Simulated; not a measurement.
Results of a calculation; reference values are marked as such.
Q: The mean radii <r> (bohr) of the occupied orbitals of an atom or ion are listed with their occupations. Code: a radial shooting solver on a logarithmic mesh with Libxc functionals. Model: Dirac Kohn-Sham, PBE, spin-unpolarised, spherical densities, finite nucleus; Fermi nuclear charge, rms radius of each element as measured or else 0.836 A^(1/3) + 0.57 fm.

orbital  occ.      <r>
1s1/2       2  0.01088
2s1/2       2  0.04470
2p1/2       2  0.03523
2p3/2       4  0.04757
3s1/2       2   0.1176
3p1/2       2   0.1093
3p3/2       4   0.1313
3d3/2       4   0.1122
3d5/2       6   0.1184
4s1/2       2   0.2528
4p1/2       2   0.2488
4p3/2       4   0.2898
4d3/2       4   0.2820
4d5/2       6   0.2933
4f5/2       6   0.2738
4f7/2       8   0.2791
5s1/2       2   0.5067
5p1/2       2   0.5181
5p3/2       4   0.6018
5d3/2       4   0.6470
5d5/2       6   0.6740
6s1/2       2    1.083
6p1/2       2    1.180
6p3/2       4    1.433
5f5/2       6   0.8516
5f7/2       8   0.8753
7s1/2       1    2.671
6d3/2     1.2    1.993
6d5/2     1.8    2.117

Name the element and its charge. Open shells, if any, are shared by 2j + 1.

A: Z = 106, seaborgium, charge +2: Sg2+ in [Rn] 5f14 6d3 7s1. The 1s radius gives Z: for a bare nucleus <r> = (2 gamma + 1)/(2Z) with gamma = sqrt(1 - (Z/c)^2), 0.0107 bohr for Z = 106, and screening makes it slightly larger (0.01088 here). The occupations add up to 104, and the charge is Z minus that.

Timing: the run behind this needed 0.24 s (wall time) on one thread (processor not recorded).
